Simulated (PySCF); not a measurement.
Cl4F2Ga2, singlet, at a GFN2-xTB geometry (such geometries of metal compounds can be far from the true shape), with bond 5-1 at 1.3 times its length; TPSS/STO-3G (PySCF).

Here is a job for PySCF.
```python
from pyscf import gto, scf, dft

mol = gto.Mole()
mol.atom = '''
    Ga    1.61342749    0.00143415    0.00081136
    Ga   -1.61342749   -0.00143415   -0.00081136
    F    -0.00110633    1.24695478   -0.00411769
    Cl    2.33949676    0.00845802    1.93276290
    Cl    2.55985782   -0.00601659   -2.50977503
    F     0.00110633   -1.24695478    0.00411769
    Cl   -2.34145082    0.00429719    1.93040894
    Cl   -2.33949676   -0.00845802   -1.93276290
'''
mol.basis = 'sto-3g'
mol.verbose = 4
mol.build()

mf = dft.RKS(mol)
mf.xc = 'tpss'
mf.conv_tol_grad = 1e-7
mf.kernel()
```

What the program printed (banner, timings and long lists left out):

```
PySCF version 2.14.0

[INPUT] verbose = 4
[INPUT] num. atoms = 8
[INPUT] num. electrons = 148
[INPUT] charge = 0
[INPUT] spin (= nelec alpha-beta = 2S) = 0
[INPUT] symmetry False subgroup None
[INPUT] Mole.unit = angstrom
[INPUT] Symbol           X                Y                Z      unit          X                Y                Z       unit  Magmom
[INPUT]  1 Ga     1.613427490000   0.001434150000   0.000811360000 AA    3.048936077944   0.002710150722   0.001533248188 Bohr   0.0
[INPUT]  2 Ga    -1.613427490000  -0.001434150000  -0.000811360000 AA   -3.048936077944  -0.002710150722  -0.001533248188 Bohr   0.0
[INPUT]  3 F     -0.001106330000   1.246954780000  -0.004117690000 AA   -0.002090660703   2.356403023917  -0.007781306366 Bohr   0.0
[INPUT]  4 Cl     2.339496760000   0.008458020000   1.932762900000 AA    4.421008145707   0.015983341356   3.652392544720 Bohr   0.0
[INPUT]  5 Cl     2.559857820000  -0.006016590000  -2.509775030000 AA    4.837430197626  -0.011369707304  -4.742787440972 Bohr   0.0
[INPUT]  6 F      0.001106330000  -1.246954780000   0.004117690000 AA    0.002090660703  -2.356403023917   0.007781306366 Bohr   0.0
[INPUT]  7 Cl    -2.341450820000   0.004297190000   1.930408940000 AA   -4.424700783938   0.008120512205   3.647944205012 Bohr   0.0
[INPUT]  8 Cl    -2.339496760000  -0.008458020000  -1.932762900000 AA   -4.421008145707  -0.015983341356  -3.652392544720 Bohr   0.0

nuclear repulsion = 1597.78580791499
number of shells = 42
number of NR pGTOs = 246
number of NR cGTOs = 82
basis = sto-3g
ecp = {}

******** <class 'pyscf.dft.rks.RKS'> ********
method = RKS
initial guess = minao
damping factor = 0
level_shift factor = 0
DIIS = <class 'pyscf.scf.diis.CDIIS'>
diis_start_cycle = 1
diis_space = 8
diis_damp = 0
SCF conv_tol = 1e-09
SCF conv_tol_grad = 1e-07
SCF max_cycles = 50
direct_scf = True
direct_scf_tol = 1e-13
XC library pyscf.dft.libxc version 7.1.2
    S. Lehtola, C. Steigemann, M. J. T. Oliveira, and M. A. L. Marques,  SoftwareX 7, 1–5 (2018)
XC functionals = tpss
    J. Tao, J. P. Perdew, V. N. Staroverov, and G. E. Scuseria,  Phys. Rev. Lett. 91, 146401 (2003)
    J. P. Perdew, J. Tao, V. N. Staroverov, and G. E. Scuseria,  J. Chem. Phys. 120, 6898 (2004)
    J. Tao, J. P. Perdew, V. N. Staroverov, and G. E. Scuseria,  Phys. Rev. Lett. 91, 146401 (2003)
    J. P. Perdew, J. Tao, V. N. Staroverov, and G. E. Scuseria,  J. Chem. Phys. 120, 6898 (2004)
radial grids:
    Treutler-Ahlrichs [JCP 102, 346 (1995); DOI:10.1063/1.469408] (M4) radial grids

becke partition: Becke, JCP 88, 2547 (1988); DOI:10.1063/1.454033
pruning grids: <function nwchem_prune>
grids dens level: 3
symmetrized grids: False
atomic radii adjust function: <function treutler_atomic_radii_adjust>
small_rho_cutoff = 0
Initial guess from minao.
tot grids = 145856
init E= -5817.2310032333
  HOMO = -0.668598301956997  LUMO = -0.587813019537838  gap/eV = 2.19828
cycle= 1 E= -5822.14343985515  delta_E= -4.91  |g|= 0.672  |ddm|=  3.8
  HOMO = 0.226340218541754  LUMO = 0.235758260719824  gap/eV = 0.25628
cycle= 2 E= -5782.15855742236  delta_E=   40  |g|=  6.5  |ddm|= 10.3
  HOMO = 0.164352599506028  LUMO = 0.175766688398352  gap/eV = 0.31059
cycle= 3 E= -5781.8456050648  delta_E= 0.313  |g|= 11.4  |ddm|= 7.22
  HOMO = 0.0461067763598014  LUMO = 0.0572978730635666  gap/eV = 0.30453
cycle= 4 E= -5809.74009323428  delta_E= -27.9  |g|= 5.68  |ddm|= 6.35
  HOMO = 0.0278802612333699  LUMO = 0.0311151826417869  gap/eV = 0.08803
cycle= 5 E= -5806.07520317614  delta_E= 3.66  |g|= 5.13  |ddm|= 5.52
  HOMO = -0.017363036897791  LUMO = -0.0144147381713704  gap/eV = 0.08023
cycle= 6 E= -5821.24716501285  delta_E= -15.2  |g|= 1.51  |ddm|= 6.34

WARN: HOMO -0.0631434740834779 == LUMO -0.0626214855749423

cycle= 7 E= -5819.30384222853  delta_E= 1.94  |g|= 2.64  |ddm|= 3.35
  HOMO = -0.0876465170660186  LUMO = -0.0642442597312068  gap/eV = 0.63681
cycle= 8 E= -5822.36467134516  delta_E= -3.06  |g|= 0.35  |ddm|= 3.66

WARN: HOMO -0.0600342473483919 == LUMO -0.0595654237996678

cycle= 9 E= -5819.58195534274  delta_E= 2.78  |g|= 2.32  |ddm|= 3.72
  HOMO = -0.0907438284444107  LUMO = -0.0854479008868026  gap/eV = 0.14411
cycle= 10 E= -5821.92490922192  delta_E= -2.34  |g|= 1.12  |ddm|= 3.26
  HOMO = -0.0855986806562235  LUMO = -0.0783808270374125  gap/eV = 0.19641
cycle= 11 E= -5822.31153755655  delta_E= -0.387  |g|= 0.532  |ddm|= 2.29
  HOMO = -0.0870390378885032  LUMO = -0.0792545928400855  gap/eV = 0.21183
cycle= 12 E= -5822.2074391308  delta_E= 0.104  |g|= 0.75  |ddm|= 2.03
  HOMO = -0.0912810762499356  LUMO = -0.0819351302202146  gap/eV = 0.25432
cycle= 13 E= -5822.28596821838  delta_E= -0.0785  |g|= 0.588  |ddm|= 0.364
  HOMO = -0.050354096408382  LUMO = -0.0489192808851977  gap/eV = 0.03904
cycle= 14 E= -5821.0188596987  delta_E= 1.27  |g|= 1.24  |ddm|= 3.26
  HOMO = -0.0934038656990107  LUMO = -0.0758936814329157  gap/eV = 0.47648
cycle= 15 E= -5822.41410178552  delta_E= -1.4  |g|= 0.0864  |ddm|= 3.59
  HOMO = -0.0855026354213768  LUMO = -0.0769095004798043  gap/eV = 0.23383
cycle= 16 E= -5822.39053746238  delta_E= 0.0236  |g|= 0.248  |ddm|= 1.43
  HOMO = -0.0836962441769173  LUMO = -0.0802737693751253  gap/eV = 0.09313
cycle= 17 E= -5822.38075668773  delta_E= 0.00978  |g|= 0.283  |ddm|= 1.78
  HOMO = -0.0870412390619925  LUMO = -0.0794747848653067  gap/eV = 0.20589
cycle= 18 E= -5822.41708014303  delta_E= -0.0363  |g|= 0.0704  |ddm|= 0.84
  HOMO = -0.0872396662485548  LUMO = -0.0782442809125859  gap/eV = 0.24478
cycle= 19 E= -5822.40904946333  delta_E= 0.00803  |g|= 0.124  |ddm|=  1.1
  HOMO = -0.0887718002151449  LUMO = -0.0785717635168289  gap/eV = 0.27756
cycle= 20 E= -5822.41944066168  delta_E= -0.0104  |g|= 0.0269  |ddm|= 0.607
  HOMO = -0.0869483408256616  LUMO = -0.0775848511079767  gap/eV = 0.25479
cycle= 21 E= -5822.4187545761  delta_E= 0.000686  |g|= 0.0283  |ddm|= 0.602
  HOMO = -0.0873375039709556  LUMO = -0.0781902028459871  gap/eV = 0.24891
cycle= 22 E= -5822.41917326489  delta_E= -0.000419  |g|= 0.0174  |ddm|= 0.681
  HOMO = -0.0849275838414274  LUMO = -0.0777350113342163  gap/eV = 0.19572
cycle= 23 E= -5822.42030051915  delta_E= -0.00113  |g|= 0.00532  |ddm|= 0.312
  HOMO = -0.0840557922916348  LUMO = -0.0781459260605818  gap/eV = 0.16082
cycle= 24 E= -5822.42003720654  delta_E= 0.000263  |g|= 0.00912  |ddm|= 0.19
  HOMO = -0.0841326297295976  LUMO = -0.0780245774750176  gap/eV = 0.16621
cycle= 25 E= -5822.42027788871  delta_E= -0.000241  |g|= 0.00348  |ddm|= 0.188
  HOMO = -0.0839933311627926  LUMO = -0.0779690849644663  gap/eV = 0.16393
cycle= 26 E= -5822.42030474746  delta_E= -2.69e-05  |g|= 0.00214  |ddm|= 0.0946
  HOMO = -0.0833674292579656  LUMO = -0.0778439280990173  gap/eV = 0.15030
cycle= 27 E= -5822.42030258111  delta_E= 2.17e-06  |g|= 0.00283  |ddm|= 0.0745
  HOMO = -0.0835708637889715  LUMO = -0.0778968403502189  gap/eV = 0.15440
cycle= 28 E= -5822.42032060178  delta_E= -1.8e-05  |g|= 0.000696  |ddm|= 0.0397
  HOMO = -0.0835490725504379  LUMO = -0.0779288892825951  gap/eV = 0.15293
cycle= 29 E= -5822.42032078256  delta_E= -1.81e-07  |g|= 0.000213  |ddm|= 0.00324
  HOMO = -0.0834739504759874  LUMO = -0.0779379229588667  gap/eV = 0.15064
cycle= 30 E= -5822.42032083546  delta_E= -5.29e-08  |g|= 0.000101  |ddm|= 0.00214
  HOMO = -0.0834577449083193  LUMO = -0.0779251552450222  gap/eV = 0.15055
cycle= 31 E= -5822.42032084746  delta_E= -1.2e-08  |g|= 1.47e-05  |ddm|= 0.000943
  HOMO = -0.0834641451405226  LUMO = -0.077924747935892  gap/eV = 0.15073
cycle= 32 E= -5822.42032084697  delta_E= 4.83e-10  |g|= 2.37e-05  |ddm|= 0.000459
  HOMO = -0.0834644908187195  LUMO = -0.077925166748617  gap/eV = 0.15073
cycle= 33 E= -5822.4203208474  delta_E= -4.29e-10  |g|= 1.13e-05  |ddm|= 0.000472
  HOMO = -0.0834646301188767  LUMO = -0.07792546731231  gap/eV = 0.15073
cycle= 34 E= -5822.42032084791  delta_E= -5.11e-10  |g|= 1.81e-06  |ddm|= 0.000237
  HOMO = -0.0834645947379136  LUMO = -0.0779255537797185  gap/eV = 0.15072
cycle= 35 E= -5822.42032084783  delta_E= 8.91e-11  |g|= 4.54e-06  |ddm|= 0.000123
  HOMO = -0.0834645379700016  LUMO = -0.0779255001642966  gap/eV = 0.15072
cycle= 36 E= -5822.4203208479  delta_E= -7e-11  |g|= 1.58e-06  |ddm|= 0.000118
  HOMO = -0.0834643491340189  LUMO = -0.0779253749798044  gap/eV = 0.15072
cycle= 37 E= -5822.42032084793  delta_E= -3.82e-11  |g|= 2.27e-06  |ddm|= 4.65e-05
  HOMO = -0.0834645022749474  LUMO = -0.0779254487070891  gap/eV = 0.15073
cycle= 38 E= -5822.42032084793  delta_E= 7.28e-12  |g|= 3.06e-07  |ddm|= 1.92e-05
  HOMO = -0.0834645056605176  LUMO = -0.0779254593551096  gap/eV = 0.15073
cycle= 39 E= -5822.42032084793  delta_E= -3.64e-12  |g|= 7.97e-08  |ddm|= 4.61e-06
  HOMO = -0.083464525758392  LUMO = -0.0779254578224988  gap/eV = 0.15073
Extra cycle  E= -5822.42032084794  delta_E= -8.19e-12  |g|= 6.85e-07  |ddm|= 4.37e-06
converged SCF energy = -5822.42032084794
```
